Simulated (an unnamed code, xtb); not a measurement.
**Two structures of C2H4AlF+**

Structure a: a doublet given by its coordinates. Structure b: a doublet given by its coordinates. Both are isolated ions in the gas phase, relaxed with PBE-D3(BJ)/def2-SVP.

a (Å):

```csv
atom,x (Å),y (Å),z (Å)
C,0.5817,1.0393,0.1964
C,-0.4266,0.1282,0.7931
Al,-0.8917,0.6044,-1.1114
F,-1.7387,0.6225,-2.5153
H,-0.1912,-0.9494,0.8991
H,0.5778,2.1120,0.4743
H,-1.1697,0.5329,1.5087
H,1.5565,0.6297,-0.1350
```

Close contacts (Å): C1–C2 1.48, C1–Al3 2.02, C2–Al3 2.02, Al3–F4 1.64, C1–H6 1.11, C1–H8 1.11, C2–H5 1.11, C2–H7 1.11.

b (Å):

```xyz
8

C    -0.9876    0.5649    1.5946
C    -1.2457   -0.7672    1.3081
Al    0.7917   -1.4698    1.5628
F     1.9875   -0.3984    1.9781
H    -0.6906    1.2785    0.8058
H    -1.0306    0.9524    2.6279
H    -1.3888   -1.0877    0.2556
H    -1.7277   -1.4124    2.0711
```

Close contacts (Å): C1–C2 1.39, C2–Al3 2.17, Al3–F4 1.66, C1–H5 1.10, C1–H6 1.10, C2–H7 1.11, C2–H8 1.11.

Estimate E(b) − E(a) at the level CCSD(T)/def2-SVP.

Calculated at CCSD(T)/def2-SVP: E(b) − E(a) = −7.4 kcal/mol, so structure b lies lower.

How the difference moves with the method:

```tsv
level	geometry	E(b) − E(a) (kcal/mol)	departure from the last row (kcal/mol)	job, with rough time for the two
PBE-D3(BJ)/def2-SVP	PBE-D3(BJ)/def2-SVP	−6.7	+0.7	optimisation, 76 s
HF/def2-SVP	PBE-D3(BJ)/def2-SVP	−13.6	−6.2	part of the CCSD(T) run
MP2/def2-SVP	PBE-D3(BJ)/def2-SVP	−4.5	+3.0	part of the CCSD(T) run
CCSD(T)/def2-SVP	PBE-D3(BJ)/def2-SVP	−7.4		single point, 30 s
```

The levels shown agree on the order. The largest departure from CCSD(T)/def2-SVP is that of HF/def2-SVP, 6.2 kcal/mol. Levels run at GFN2-xTB geometries aren't shown. MP2 in a larger basis moves the difference by +1.0 kcal/mol, a step that isn't added because spin contamination makes open-shell MP2 unreliable in this search.

With harmonic frequencies from PBE-D3(BJ)/def2-SVP (ideal gas, rigid rotor, one conformer each, 298.15 K, 1 atm): on the last row, ΔE + ΔZPE = −7.0, ΔH = −6.7, ΔG = −8.2 kcal/mol.

Open shells are spin-unrestricted, with notable spin contamination under HF/def2-SVP, MP2/def2-SVP, CCSD(T)/def2-SVP. The correlated steps freeze 8 core orbitals. Programs: unnamed code; the last row on 1 thread of Arm Neoverse V1 on a shared host.
